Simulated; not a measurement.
A set of 12 reactions (atomization), with CCSD(T)/CBS values in kJ/mol:

```csv
reaction,ΔE
`CC(F)C(F)(F)CF` → 4 C• + 4 F• + 6 H•,5628.0
`BCC(N)(F)F` → B• + 2 C• + 2 F• + 6 H• + N•,4526.1
`FB1CN1` → B• + C• + F• + 3 H• + N•,2819.7
`ClC1CO1` → 2 C• + Cl• + 3 H• + O•,2639.4
`C[SiH2]/C=[C](/[GeH3])[InH2]` → 3 C• + Ge• + 11 H• + In• + Si•,5538.9
`[NH2][AlH][CH]=O` → Al• + C• + 4 H• + N• + O•,2840.7
`C[S][GeH]([F])[F]` → C• + 2 F• + Ge• + 4 H• + S•,3157.4
`C=C(F)CS` → 3 C• + F• + 5 H• + S•,3882.7
`[CH3][Al]=[O]` → Al• + C• + 3 H• + O•,2115.9
`[Cl][Ag]` → Ag• + Cl•,312.6
`C=C[Se][SiH2]O` → 2 C• + 6 H• + O• + Se• + Si•,4070.4
`O/C=C\CBr` → Br• + 3 C• + 5 H• + O•,3898.5
```

Calculated with an electronic-structure code (gas phase, PBE0-D4/def2-TZVP geometries, no zero-point term in ΔE). CCSD(T)/CBS adds triple-zeta CCSD(T) − MP2 to the extrapolated MP2 energy (def2 sets, frozen cores). Small cases extrapolate CCSD(T) itself. Double bonds are as drawn, so ΔE can hold a change between cis and trans. Functionals use def2-TZVPP. B3LYP here is the variant with VWN-RPA as its local correlation; programs differ in this. Open shells (•) are unrestricted, without spin–orbit coupling. Spin–orbit coupling would lower the free atoms: a little for Al, B, C, Cl, F, O, S, Si; clearly for Br, Ge, Se; strongly for In. def2 core potentials past Kr. For Ag, Br, Ge, In, Se outer-core shells are correlated without core-valence functions, so the limit isn't a true one: a few kJ/mol of doubt a bond, and 10 to 20 or more in all where bonds break to atoms. Scalar relativity is left out up to krypton. One conformer a species, not always the lowest. Close contacts that the SMILES don't draw, and that count in the energies: H···In 2.30 Å in `C[SiH2]/C=[C](/[GeH3])[InH2]`.

Question: Give the mean, mean absolute and largest difference (level minus CCSD(T)/CBS, kJ/mol) for: r2SCAN-D4, PBE0-D4, B3LYP-D4, B2PLYP, PBE, PBE0, B3LYP, CCSD/def2-TZVPP, CCSD(T)/def2-TZVPP, HF/def2-QZVPP, MP2/def2-QZVPP, SCS-MP2/def2-QZVPP, HF/CBS(def2), MP2/CBS(def2). (Best estimate.)

Answer: The calculation gave: 
| level | mean | mean absolute | largest |
| --- | --- | --- | --- |
| r2SCAN-D4 | 12.5 | 15.6 | 29.9 |
| PBE0-D4 | 7.3 | 30.8 | 43.4 |
| B3LYP-D4 | -10.1 | 18.4 | -43.1 |
| B2PLYP | -40.9 | 40.9 | -105.8 |
| PBE | 67.5 | 75.8 | 159.4 |
| PBE0 | -8.5 | 31.8 | -75.9 |
| B3LYP | -40.1 | 42.3 | -117.7 |
| CCSD/def2-TZVPP | -151.4 | 151.4 | -232.4 |
| CCSD(T)/def2-TZVPP | -92.0 | 92.0 | -139.4 |
| HF/def2-QZVPP | -985.4 | 985.4 | -1570.9 |
| MP2/def2-QZVPP | 35.9 | 44.1 | 95.5 |
| SCS-MP2/def2-QZVPP | 11.4 | 17.0 | -31.8 |
| HF/CBS(def2) | -984.7 | 984.7 | -1570.1 |
| MP2/CBS(def2) | 73.5 | 73.7 | 153.2 |

The largest T1 diagnostic in the set is 0.024, for `[CH3][Al]=[O]` (customary mark 0.02).

CCSD(T)/CBS is a level of theory with its own doubt, and the functionals carry their triple-zeta basis error, so these figures describe this set and don't rank the functionals.

Wall-clock times of runs on species here (2 to 17 atoms): PBE0-D4/def2-TZVPP single point (12 runs), 1.4 to 12 s each on 2 to 4 threads, plus one NVIDIA H100 GPU for 2 of the runs; B3LYP-D4/def2-TZVPP single point (12 runs), 1.9 to 12 s each on 2 to 4 threads, plus one NVIDIA H100 GPU for 2 of the runs; CCSD(T)/def2-QZVPP single point (2 runs), 8 to 15 s each on 2 threads, plus one NVIDIA H100 GPU for one of the runs; MP2/def2-QZVPP single point (10 runs), 8 to 28 s each on 2 to 4 threads, plus one NVIDIA H100 GPU for 2 of the runs; PBE0-D4/def2-TZVP vibrational analysis (7 runs), 13 s to 2.2 min each on 2 to 4 threads; CCSD(T)/def2-TZVPP single point (12 runs), 5.5 s to 4 min each on 2 to 4 threads, plus one NVIDIA H100 GPU for 2 of the runs. They ran on various AMD EPYC and Arm Neoverse processors (where recorded). Some hosts and some GPUs were shared, so the times are rough. The program was a development build.
